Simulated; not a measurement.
Reactions of `CN(C)BF`.

Program: an electronic-structure code. Geometries: PBE0-D4/def2-TZVP. ΔE: electronic, gas phase. CCSD(T)/CBS is the MP2 limit (def2-TZVPP, def2-QZVPP) plus CCSD(T) − MP2 in def2-TZVPP, frozen cores. This one scheme is used for every species, atoms too. No spin–orbit coupling; open shells (•) take unrestricted orbitals. Spin–orbit coupling would lower the free atoms: a little for F. Bonds to Br are less sure, by a few kJ/mol each and by 10 to 20 or more in all where they break to atoms, as the def2 sets lack core-valence functions. Scalar relativity is left out up to krypton. Each species was taken in one conformer, which may not be the lowest.

Order these by ΔE at CCSD(T)/CBS, lowest first. (An estimate is asked.)
A. `CN(C)BF` + `CNP` → `CN(C)P` + `CNBF`
B. `CN(C)BF` + `[SiH3]`• → `[CH2]N(C)BF`• + SiH₄
C. `CN(C)BF` + `[OH]`• → `[CH2]N(C)BF`• + H₂O
D. `CN(C)BF` + HBr → `FBBr` + `CNC`
E. `CN(C)BF` + F• → `[CH2]N(C)BF`• + H–F

E (-39.7 kcal/mol), C (-23.8 kcal/mol), A (-0.4 kcal/mol), B (+5.5 kcal/mol), D (+15.2 kcal/mol).

Largest T1 diagnostic: 0.015, for `[CH2]N(C)BF`•.

Wall times of runs on species here: PBE0-D4/def2-TZVP vibrational analysis (13 runs), 0.8 s to 2.6 min each. They ran on 2 to 4 threads of various AMD EPYC, Arm Neoverse and Intel Xeon processors (where recorded). Some shared hosts; development build.
